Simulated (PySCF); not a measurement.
HP2, SMILES P#[PH+], charge +1. Heavy atoms are numbered as in [P:1]#[PH+:2]. Hydrogens are named by the atom that carries them.

Geometry: TPSSh-D3(BJ)/def2-TZVPD. The isomer is the one that the SMILES or the coordinates give; other isomers of the formula were not compared.

The numbers are results of PBE/def2-TZVPD (PySCF), not measurements.

Mulliken values depend strongly on the basis, most of all with diffuse functions as here. Atomic charges (e), one atom of each kind:

```csv
atom,IAO,meta-Löwdin,Mulliken
P1,[?],0.48,0.35
P2 (PH),[?],0.32,0.34
H on P2,[?],0.20,0.31
```

Task: Some entries are withheld; supply them. (The exact figures need the calculation; the answer reports its results.)

Result: 
- P1, IAO: 0.49
- P2 (PH), IAO: 0.33
- H on P2, IAO: 0.18
